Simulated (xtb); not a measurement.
NO, charge -1, triplet, geometry from GFN2-xTB (a state made from the parent by changing its charge; the spin is typed, not shown lowest); GFN2-xTB (xtb).

Input for xtb:
```
$ xtb mol.xyz --gfn 2 --chrg -1 --uhf 2 --json

# file mol.xyz
2

N     -0.00000000    -0.00000000    -0.69049268
O      0.00000000     0.00000000     0.60418109
```

The log (banner, timings and long lists left out):

```
   ID    Z sym.   atoms
    1    7 N      1
    2    8 O      2

           -------------------------------------------------
          |                Calculation Setup                |
           -------------------------------------------------

           -------------------------------------------------
          |                 G F N 2 - x T B                 |
           -------------------------------------------------

          ...................................................
          :                      SETUP                      :
          :.................................................:
          :  # basis functions                   8          :
          :  # atomic orbitals                   8          :
          :  # shells                            4          :
          :  # electrons                        12          :
          :  max. iterations                   250          :
          :  Hamiltonian                  GFN2-xTB          :
          :  restarted?                      false          :
          :  GBSA solvation                  false          :
          :  PC potential                    false          :
          :  electronic temp.          300.0000000     K    :
          :  accuracy                    1.0000000          :
          :  -> integral cutoff          0.2500000E+02      :
          :  -> integral neglect         0.1000000E-07      :
          :  -> SCF convergence          0.1000000E-05 Eh   :
          :  -> wf. convergence          0.1000000E-03 e    :
          :  Broyden damping             0.4000000          :
          :  net charge                         -1          :
          :  unpaired electrons                  2          :
          ...................................................

 iter      E             dE          RMSdq      gap      omega  full diag
   1     -6.9839809 -0.698398E+01  0.707E+00   12.35       0.0  T
   2     -7.0078164 -0.238355E-01  0.218E+00   12.67       1.0  T
   3     -7.0117470 -0.393053E-02  0.199E+00   12.56       1.0  T
   4     -7.0129606 -0.121358E-02  0.209E-01   12.60       1.0  T
   5     -7.0129581  0.242029E-05  0.210E-01   12.58       1.0  T
   6     -7.0130101 -0.519808E-04  0.249E-02   12.59       2.8  T
   7     -7.0130111 -0.974053E-06  0.621E-03   12.59      11.4  T
   8     -7.0130111 -0.628387E-07  0.230E-04   12.59     306.9  T
   9     -7.0130111 -0.493685E-10  0.798E-06   12.59    8864.5  T

   *** convergence criteria satisfied after 9 iterations ***

 transition dipole moment (au) for excitation:           6           7
     X       Y       Z
  -0.0000   0.0000  -0.0000  total (au/Debye):    0.000   0.000
 dE (eV)             :    0.000
 oscillator strength :  0.14233E-47

         :::::::::::::::::::::::::::::::::::::::::::::::::::::
         ::                     SUMMARY                     ::
         :::::::::::::::::::::::::::::::::::::::::::::::::::::
         :: total energy              -7.004682538996 Eh    ::
         :: gradient norm              0.000029036073 Eh/a0 ::
         :: HOMO-LUMO gap             12.587615912831 eV    ::
         ::.................................................::
         :: SCC energy                -7.013011149251 Eh    ::
         :: -> isotropic ES            0.212117157661 Eh    ::
         :: -> anisotropic ES         -0.009138210649 Eh    ::
         :: -> anisotropic XC          0.002962111728 Eh    ::
         :: -> dispersion             -0.000351576969 Eh    ::
         :: repulsion energy           0.008328610255 Eh    ::
         :: add. restraining           0.000000000000 Eh    ::
         :: total charge              -1.000000000000 e     ::
         :::::::::::::::::::::::::::::::::::::::::::::::::::::

           -------------------------------------------------
          |                Property Printout                |
           -------------------------------------------------

    * Orbital Energies and Occupations

         #    Occupation            Energy/Eh            Energy/eV
      -------------------------------------------------------------
         1        2.0000           -0.3764340             -10.2433
         2        2.0000           -0.2731888              -7.4338
         3        2.0000           -0.1884499              -5.1280
         4        2.0000           -0.1884499              -5.1280
         5        2.0000           -0.1397501              -3.8028
         6        1.0000            0.0005462               0.0149
         7        1.0000            0.0005462               0.0149 (HOMO)
         8                          0.4631326              12.6025 (LUMO)
      -------------------------------------------------------------
                  HL-Gap            0.4625864 Eh           12.5876 eV
             Fermi-level            0.0811187 Eh            2.2074 eV

     #   Z          covCN         q      C6AA      α(0)
     1   7 N        0.922    -0.459    31.973     8.171
     2   8 O        0.922    -0.541    24.680     6.662

 Mol. C6AA /au·bohr⁶  :        112.673098
 Mol. C8AA /au·bohr⁸  :       2385.415245
 Mol. α(0) /au        :         14.833679

Wiberg/Mayer (AO) data.
largest (>0.10) Wiberg bond orders for each atom

 ---------------------------------------------------------------------------
     #   Z sym  total        # sym  WBO       # sym  WBO       # sym  WBO
 ---------------------------------------------------------------------------
     1   7 N    1.823 --     2 O    1.823
     2   8 O    1.823 --     1 N    1.823
 ---------------------------------------------------------------------------

Topologies differ in total number of bonds
Writing topology from bond orders to xtbtopo.mol

molecular dipole:
                 x           y           z       tot (Debye)
 q only:        0.000       0.000      -0.019
   full:        0.000      -0.000       0.166       0.422
molecular quadrupole (traceless):
                xx          xy          yy          xz          yz          zz
 q only:        0.743       0.000       0.743       0.000       0.000      -1.487
  q+dip:        1.362       0.000       1.362       0.000      -0.000      -2.724
   full:        1.370       0.000       1.370       0.000      -0.000      -2.740

           -------------------------------------------------
          | TOTAL ENERGY               -7.004682538996 Eh   |
          | GRADIENT NORM               0.000029036073 Eh/α |
          | HOMO-LUMO GAP              12.587615912831 eV   |
           -------------------------------------------------

normal termination of xtb
```
